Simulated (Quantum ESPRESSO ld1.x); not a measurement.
All-electron atom: Fr60+ in [Ar] 3d9 (the NIST ground configuration). Calculated with ld1.x of Quantum ESPRESSO 7.5: non-relativistic Kohn-Sham, LDA (Slater exchange, VWN5 correlation), spin-unpolarised, spherical densities, point nucleus; relativity is left out, which matters for an element this heavy.

Radial electron density D(r) = 4 pi r^2 rho(r):

```
   r/bohr * D(r) (the largest magnitude, 151, reaches the edge; | marks zero)
 0.001112 | *
  0.00138 |  *
 0.001726 |    *
 0.002142 |      *
 0.002659 |         *
 0.003326 |            *
 0.004128 |                 *
 0.005124 |                      *
  0.00641 |                            *
 0.007955 |                                  *
 0.009873 |                                      *
  0.01235 |                                        *
  0.01533 |                                       *
  0.01903 |                                     *
   0.0238 |                                    *
  0.02954 |                                       *
  0.03667 |                                              *
  0.04587 |                                                     *
  0.05693 |                                                      *
  0.07066 |                                                *
   0.0884 |                                          *
   0.1097 |                                          *
   0.1362 |                                            *
   0.1703 |                                      *
   0.2114 |                      *
   0.2624 |       *
   0.3283 | *
   0.4074 *
   0.5057 *
```

D(r) has 3 maxima, at r = 0.0130, 0.0526, 0.136 bohr, and minima at 0.0227, 0.0973 bohr, inside which lie 1.94, 11.70 electrons.

Time and hardware: the calculation behind this took 0.71 s (wall time) on one thread (processor not recorded).
